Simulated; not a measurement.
Input (B3LYP-D3(BJ)/def2-TZVP):

Input:
```yaml
crystal:
  periodic: [false, false, false]
  atoms:
    - {symbol: C, position_ang: [1.54950262, 0.03541386, -0.03666936]}
    - {symbol: C, position_ang: [0.07274314, 0.11773600, 0.06451624]}
    - {symbol: C, position_ang: [-0.96170164, 0.80437000, 0.49431824]}
    - {symbol: C, position_ang: [-1.13702037, -0.61306389, -0.30810985]}
    - {symbol: H, position_ang: [1.94832719, -0.87013057, 0.44491615]}
    - {symbol: H, position_ang: [1.89228484, 0.00110116, -1.08181019]}
    - {symbol: H, position_ang: [2.02253847, 0.90412733, 0.44170104]}
    - {symbol: H, position_ang: [-1.47315837, -1.50156545, 0.24513677]}
    - {symbol: H, position_ang: [-1.53113469, -0.60026836, -1.33427542]}
basis:
  gaussian:
    orbitals: def2-TZVP
hamiltonian:
  xc: b3lyp
  dispersion: d3bj
total_charge: -1
phonons: {temperatures: {t_min: 298.15, t_max: 298.15, t_step: 100}}
```

Output:

```
Functional definition: B3LYP
integrals: 0.05 GiB planned
940 factors; their error is unknown
mean field: 0.59 GiB planned
mean field evaluation 1: about -4222.6355 eV, gradient 4.5e1 eV
mean field evaluation 2: about -4215.3511 eV, gradient 6.6e1 eV
mean field evaluation 4: about -4227.8358 eV, gradient 5.8e0 eV
mean field evaluation 8: about -4227.9143 eV, gradient 1.2e-1 eV
mean field evaluation 16: about -4227.9050 eV, gradient 1.4e-4 eV
mean field -4227.90501062 eV, -155.3726433634 hartree, gradient 2.3e-5 eV, S^2 0.000000; 0 other end points of the search recorded, 0 dependent functions left out
the calculation of the forces begins
reference -4227.90524866 eV, -155.3726521112 hartree; 15, 15 occupied and 139, 139 virtual orbitals, 940 factors
these checks for a lower state are left out or cut short: stability, starts, cluster_reference, orbital_swaps, neighbouring_geometries, increment
integrals: 0.05 GiB planned
940 factors; their error is unknown
mean field: 0.59 GiB planned
mean field -4227.90485660 eV, -155.3726377032 hartree, gradient 2.1e-6 eV, S^2 0.000000; 0 other end points of the search recorded, 0 dependent functions left out
the calculation of the forces begins
reference -4227.90509461 eV, -155.3726464500 hartree; 15, 15 occupied and 139, 139 virtual orbitals, 940 factors
these checks for a lower state are left out or cut short: stability, starts, cluster_reference, orbital_swaps, neighbouring_geometries, increment
integrals: 0.05 GiB planned
940 factors; their error is unknown
mean field: 0.60 GiB planned
mean field evaluation 32: about -4227.9048 eV, gradient 7.4e-3 eV
mean field -4227.90484647 eV, -155.3726373309 hartree, gradient 2.1e-6 eV, S^2 0.000000; 0 other end points of the search recorded, 0 dependent functions left out
the calculation of the forces begins
reference -4227.90508453 eV, -155.3726460796 hartree; 15, 15 occupied and 139, 139 virtual orbitals, 940 factors
these checks for a lower state are left out or cut short: stability, starts, cluster_reference, orbital_swaps, neighbouring_geometries, increment
integrals: 0.05 GiB planned
940 factors; their error is unknown
mean field: 0.60 GiB planned
mean field -4227.90489635 eV, -155.3726391641 hartree, gradient 2.2e-6 eV, S^2 0.000000; 0 other end points of the search recorded, 0 dependent functions left out
the calculation of the forces begins
reference -4227.90513449 eV, -155.3726479155 hartree; 15, 15 occupied and 139, 139 virtual orbitals, 940 factors
these checks for a lower state are left out or cut short: stability, starts, cluster_reference, orbital_swaps, neighbouring_geometries, increment
integrals: 0.05 GiB planned
940 factors; their error is unknown
mean field: 0.59 GiB planned
mean field -4227.90483704 eV, -155.3726369845 hartree, gradient 2.1e-6 eV, S^2 0.000000; 0 other end points of the search recorded, 0 dependent functions left out
the calculation of the forces begins
reference -4227.90507499 eV, -155.3726457287 hartree; 15, 15 occupied and 139, 139 virtual orbitals, 940 factors
these checks for a lower state are left out or cut short: stability, starts, cluster_reference, orbital_swaps, neighbouring_geometries, increment
integrals: 0.05 GiB planned
940 factors; their error is unknown
mean field: 0.60 GiB planned
mean field -4227.90488370 eV, -155.3726386991 hartree, gradient 2.1e-6 eV, S^2 0.000000; 0 other end points of the search recorded, 0 dependent functions left out
the calculation of the forces begins
reference -4227.90512178 eV, -155.3726474485 hartree; 15, 15 occupied and 139, 139 virtual orbitals, 940 factors
these checks for a lower state are left out or cut short: stability, starts, cluster_reference, orbital_swaps, neighbouring_geometries, increment
integrals: 0.05 GiB planned
[...]
these checks for a lower state are left out or cut short: stability, starts, cluster_reference, orbital_swaps, neighbouring_geometries, increment
integrals: 0.05 GiB planned
940 factors; their error is unknown
mean field: 0.60 GiB planned
mean field evaluation 160: about -4227.9049 eV, gradient 2.1e-6 eV
mean field -4227.90493405 eV, -155.3726405495 hartree, gradient 2.1e-6 eV, S^2 0.000000; 0 other end points of the search recorded, 0 dependent functions left out
the calculation of the forces begins
reference -4227.90517211 eV, -155.3726492979 hartree; 15, 15 occupied and 139, 139 virtual orbitals, 940 factors
these checks for a lower state are left out or cut short: stability, starts, cluster_reference, orbital_swaps, neighbouring_geometries, increment
integrals: 0.05 GiB planned
940 factors; their error is unknown
mean field: 0.60 GiB planned
mean field -4227.90495024 eV, -155.3726411446 hartree, gradient 2.1e-6 eV, S^2 0.000000; 0 other end points of the search recorded, 0 dependent functions left out
the calculation of the forces begins
reference -4227.90518827 eV, -155.3726498918 hartree; 15, 15 occupied and 139, 139 virtual orbitals, 940 factors
these checks for a lower state are left out or cut short: stability, starts, cluster_reference, orbital_swaps, neighbouring_geometries, increment
integrals: 0.05 GiB planned
940 factors; their error is unknown
mean field: 0.60 GiB planned
mean field -4227.90498508 eV, -155.3726424246 hartree, gradient 2.1e-6 eV, S^2 0.000000; 0 other end points of the search recorded, 0 dependent functions left out
the calculation of the forces begins
reference -4227.90522311 eV, -155.3726511722 hartree; 15, 15 occupied and 139, 139 virtual orbitals, 940 factors
these checks for a lower state are left out or cut short: stability, starts, cluster_reference, orbital_swaps, neighbouring_geometries, increment
integrals: 0.05 GiB planned
940 factors; their error is unknown
mean field: 0.59 GiB planned
mean field -4227.90497697 eV, -155.3726421268 hartree, gradient 2.1e-6 eV, S^2 0.000000; 0 other end points of the search recorded, 0 dependent functions left out
the calculation of the forces begins
reference -4227.90521502 eV, -155.3726508748 hartree; 15, 15 occupied and 139, 139 virtual orbitals, 940 factors
these checks for a lower state are left out or cut short: stability, starts, cluster_reference, orbital_swaps, neighbouring_geometries, increment
integrals: 0.05 GiB planned
940 factors; their error is unknown
mean field: 0.60 GiB planned
mean field -4227.90493598 eV, -155.3726406204 hartree, gradient 2.1e-6 eV, S^2 0.000000; 0 other end points of the search recorded, 0 dependent functions left out
the calculation of the forces begins
reference -4227.90517402 eV, -155.3726493683 hartree; 15, 15 occupied and 139, 139 virtual orbitals, 940 factors
these checks for a lower state are left out or cut short: stability, starts, cluster_reference, orbital_swaps, neighbouring_geometries, increment
integrals: 0.05 GiB planned
940 factors; their error is unknown
mean field: 0.59 GiB planned
mean field evaluation 192: about -4227.9046 eV, gradient 4.6e-1 eV
mean field -4227.90492228 eV, -155.3726401168 hartree, gradient 2.1e-6 eV, S^2 0.000000; 0 other end points of the search recorded, 0 dependent functions left out
the calculation of the forces begins
reference -4227.90516032 eV, -155.3726488646 hartree; 15, 15 occupied and 139, 139 virtual orbitals, 940 factors
these checks for a lower state are left out or cut short: stability, starts, cluster_reference, orbital_swaps, neighbouring_geometries, increment
integrals: 0.05 GiB planned
940 factors; their error is unknown
mean field: 0.60 GiB planned
mean field -4227.90500663 eV, -155.3726432167 hartree, gradient 2.1e-6 eV, S^2 0.000000; 0 other end points of the search recorded, 0 dependent functions left out
the calculation of the forces begins
reference -4227.90524468 eV, -155.3726519647 hartree; 15, 15 occupied and 139, 139 virtual orbitals, 940 factors
these checks for a lower state are left out or cut short: stability, starts, cluster_reference, orbital_swaps, neighbouring_geometries, increment
integrals: 0.05 GiB planned
940 factors; their error is unknown
mean field: 0.60 GiB planned
mean field -4227.90497204 eV, -155.3726419456 hartree, gradient 2.1e-6 eV, S^2 0.000000; 0 other end points of the search recorded, 0 dependent functions left out
the calculation of the forces begins
reference -4227.90521007 eV, -155.3726506931 hartree; 15, 15 occupied and 139, 139 virtual orbitals, 940 factors
these checks for a lower state are left out or cut short: stability, starts, cluster_reference, orbital_swaps, neighbouring_geometries, increment
integrals: 0.05 GiB planned
940 factors; their error is unknown
mean field: 0.60 GiB planned
mean field -4227.90497353 eV, -155.3726420004 hartree, gradient 2.1e-6 eV, S^2 0.000000; 0 other end points of the search recorded, 0 dependent functions left out
the calculation of the forces begins
reference -4227.90521157 eV, -155.3726507483 hartree; 15, 15 occupied and 139, 139 virtual orbitals, 940 factors
these checks for a lower state are left out or cut short: stability, starts, cluster_reference, orbital_swaps, neighbouring_geometries, increment
integrals: 0.05 GiB planned
940 factors; their error is unknown
mean field: 0.60 GiB planned
mean field evaluation 224: about -4227.9050 eV, gradient 1.7e-6 eV
mean field -4227.90501133 eV, -155.3726433893 hartree, gradient 2.1e-6 eV, S^2 0.000000; 0 other end points of the search recorded, 0 dependent functions left out
the calculation of the forces begins
reference -4227.90524936 eV, -155.3726521370 hartree; 15, 15 occupied and 139, 139 virtual orbitals, 940 factors
these checks for a lower state are left out or cut short: stability, starts, cluster_reference, orbital_swaps, neighbouring_geometries, increment
integrals: 0.05 GiB planned
940 factors; their error is unknown
mean field: 0.59 GiB planned
mean field -4227.90493430 eV, -155.3726405588 hartree, gradient 2.1e-6 eV, S^2 0.000000; 0 other end points of the search recorded, 0 dependent functions left out
the calculation of the forces begins
reference -4227.90517236 eV, -155.3726493070 hartree; 15, 15 occupied and 139, 139 virtual orbitals, 940 factors
these checks for a lower state are left out or cut short: stability, starts, cluster_reference, orbital_swaps, neighbouring_geometries, increment
integrals: 0.05 GiB planned
940 factors; their error is unknown
mean field: 0.59 GiB planned
mean field -4227.90496341 eV, -155.3726416286 hartree, gradient 2.1e-6 eV, S^2 0.000000; 0 other end points of the search recorded, 0 dependent functions left out
the calculation of the forces begins
reference -4227.90520144 eV, -155.3726503759 hartree; 15, 15 occupied and 139, 139 virtual orbitals, 940 factors
these checks for a lower state are left out or cut short: stability, starts, cluster_reference, orbital_swaps, neighbouring_geometries, increment
integrals: 0.05 GiB planned
940 factors; their error is unknown
mean field: 0.60 GiB planned
mean field -4227.90497474 eV, -155.3726420448 hartree, gradient 2.1e-6 eV, S^2 0.000000; 0 other end points of the search recorded, 0 dependent functions left out
the calculation of the forces begins
reference -4227.90521277 eV, -155.3726507924 hartree; 15, 15 occupied and 139, 139 virtual orbitals, 940 factors
these checks for a lower state are left out or cut short: stability, starts, cluster_reference, orbital_swaps, neighbouring_geometries, increment
integrals: 0.05 GiB planned
940 factors; their error is unknown
mean field: 0.60 GiB planned
mean field -4227.90497291 eV, -155.3726419774 hartree, gradient 2.1e-6 eV, S^2 0.000000; 0 other end points of the search recorded, 0 dependent functions left out
the calculation of the forces begins
reference -4227.90521095 eV, -155.3726507254 hartree; 15, 15 occupied and 139, 139 virtual orbitals, 940 factors
Total energy: -4228.15472726 eV, -155.3818202808 hartree
Atom 0 at     1.549503     0.035414    -0.036669 Å, force    -0.000307     0.000164     0.000105 eV/Å
Atom 1 at     0.072743     0.117736     0.064516 Å, force     0.000493    -0.000268    -0.000171 eV/Å
Atom 2 at    -0.961702     0.804370     0.494318 Å, force    -0.000343    -0.000208    -0.000106 eV/Å
Atom 3 at    -1.137020    -0.613064    -0.308110 Å, force     0.000385     0.000231     0.000118 eV/Å
Atom 4 at     1.948327    -0.870131     0.444916 Å, force    -0.000043    -0.000031     0.000032 eV/Å
Atom 5 at     1.892285     0.001101    -1.081810 Å, force    -0.000046     0.000011    -0.000041 eV/Å
Atom 6 at     2.022538     0.904127     0.441701 Å, force     0.000014    -0.000066    -0.000038 eV/Å
Atom 7 at    -1.473158    -1.501565     0.245137 Å, force    -0.000077     0.000086     0.000045 eV/Å
Atom 8 at    -1.531135    -0.600268    -1.334275 Å, force    -0.000076     0.000081     0.000055 eV/Å
Dipole moment:     0.867572    -0.489023    -0.310909 e Å
Vibrations: 197.87 278.04 326.13 572.72 830.85 872.21 888.49 1000.41 1001.17 1097.35 1230.00 1374.49 1466.76 1481.18 1489.21 1737.35 2913.55 2925.35 2935.63 2953.73 2990.26 cm⁻¹, zero-point energy 1.894649 eV
```

It need not be the lowest isomer of its formula. Whether it binds its extra electron was not tested at this geometry.
